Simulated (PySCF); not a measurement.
## Which is lower?

The two ends of one reaction step of CH$_{3}$BF$_{2}$O, singlet (PBE0-D4/def2-TZVP).

A:

B1  (-0.311, -1.135, -0.143)
H2  (0.602, -1.903, -0.022)
F3  (-0.554, -0.642, -1.385)
F4  (-1.399, -1.287, 0.628)
O5  (0.437, 0.324, 0.662)
C6  (0.620, 1.334, 0.022)
H7  (0.337, 1.388, -1.036)
H8  (1.074, 2.206, 0.509)
(Å)

B:

| atom | x (Å) | y (Å) | z (Å) |
| --- | --- | --- | --- |
| B1 | -0.7676 | -1.0816 | -0.0659 |
| H2 | 1.5007 | 0.9934 | -0.4703 |
| F3 | -1.4619 | -1.9738 | -0.7483 |
| F4 | -0.6062 | -1.2865 | 1.2367 |
| O5 | -0.2615 | -0.0211 | -0.7053 |
| C6 | 0.4951 | 0.9798 | -0.0474 |
| H7 | 0.0218 | 1.9455 | -0.2286 |
| H8 | 0.5564 | 0.8009 | 1.0273 |

Program: PySCF 2.14 with density fitting (its default auxiliary sets; JK sets also for MP2 and CCSD(T)). Basis: def2-TZVPP. Cores are frozen in the correlated methods. B3LYP uses VWN-RPA correlation.

(1) Which structure is lower at CCSD(T), and by how much? (To be estimated.)

T1 diagnostic: at most 0.015.

Results:

(1) Computed: B, by 2.093 eV (electronic energy, against the other). By their contacts, A is CH₃BF₂O ([CH2][O][BH]([F])[F]) and B is CH₃BF₂O ([CH3][O][B]([F])[F]).

All methods give the same order:

```csv
method,E(B) − E(A) (eV)
SPW92,-2.303
PBE-D4,-2.096
r2SCAN-D4,-2.189
PBE0-D4,-2.241
B3LYP-D4,-2.127
BHLYP-D4,-2.253
wB97M-V,-2.141
HF,-2.236
MP2,-2.152
CCSD,-2.148
CCSD(T),-2.093
```

Labels in which every atom is bracketed show which atoms are joined, not bond orders.

For scale, one of the runs: CCSD(T)/def2-TZVPP, 197 basis functions, launched by `OMP_NUM_THREADS=4 python run.py`. Hardware: 4 CPU threads of an Intel Xeon, shared host. Wall time 11 min; peak host memory 3.1 GiB.
